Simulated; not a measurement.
Reactions of `[GeH3][Se][GeH3]`.

Program: an electronic-structure code. Geometries: PBE0-D4/def2-TZVP. ΔE: electronic, gas phase. CCSD(T)/CBS adds triple-zeta CCSD(T) − MP2 to the extrapolated MP2 energy (def2 sets, frozen cores). This one scheme is used for every species. Functionals use def2-TZVPP. For Ge, Se outer-core shells are correlated without core-valence functions, which leaves a few kJ/mol of doubt a bond. Scalar relativity is left out up to krypton. Each species was taken in one conformer, which may not be the lowest.

```tsv
reaction	CCSD(T)/CBS(def2) (kJ/mol)
`[GeH3][Se][GeH3]` + `[OH][GeH3]` → `[GeH3][O][GeH3]` + `[GeH3][SeH]`	33
`[GeH3][Se][GeH3]` + `BN` → `B[NH][GeH3]` + `[GeH3][SeH]`	?
`[GeH3][Se][GeH3]` + ethanol → `CC[O][GeH3]` + `[GeH3][SeH]`	41
`[GeH3][Se][GeH3]` + `C=C[SiH3]` → `C=[C]([SiH3])[GeH3]` + `[GeH3][SeH]`	?
`[GeH3][Se][GeH3]` + `C1=CN1` → `[GeH3][N]1C=C1` + `[GeH3][SeH]`	78
`[GeH3][Se][GeH3]` + `[SiH3][SeH]` → `[SiH3][Se][GeH3]` + `[GeH3][SeH]`	?
`[GeH3][Se][GeH3]` + `N=C=S` → `S=C=[N][GeH3]` + `[GeH3][SeH]`	13
`[GeH3][Se][GeH3]` + `CN[SiH2]F` → `C[N]([GeH3])[SiH2]F` + `[GeH3][SeH]`	55
`[GeH3][Se][GeH3]` + `F[SiH](Cl)Cl` → `F[Si](Cl)(Cl)[GeH3]` + `[GeH3][SeH]`	51
`[GeH3][Se][GeH3]` + `[SiH3][SiH2]S` → `[SiH3][SiH2][S][GeH3]` + `[GeH3][SeH]`	11
```

(1) Fill in the missing values. (Best estimate.)

Largest T1 diagnostic: 0.019, for `N=C=S`.

Results:

(1) The program gave: `[GeH3][Se][GeH3]` + `BN` → `B[NH][GeH3]` + `[GeH3][SeH]`: +64.4 kJ/mol; `[GeH3][Se][GeH3]` + `C=C[SiH3]` → `C=[C]([SiH3])[GeH3]` + `[GeH3][SeH]`: +69.2 kJ/mol; `[GeH3][Se][GeH3]` + `[SiH3][SeH]` → `[SiH3][Se][GeH3]` + `[GeH3][SeH]`: +0.2 kJ/mol.

Wall-clock times of runs on species here (4 to 13 atoms): PBE0-D4/def2-TZVPP single point (22 runs), 0.4 to 11 s each on 2 to 4 threads, plus one NVIDIA H100 GPU for one of the runs; PBE0-D4/def2-TZVP vibrational analysis (20 runs), 9 s to 3.2 min each on 2 to 4 threads, plus one NVIDIA H100 GPU for one of the runs. They ran on various AMD EPYC, Arm Neoverse and Intel Xeon processors (where recorded). Some hosts and some GPUs were shared with other jobs. The program was a development build.
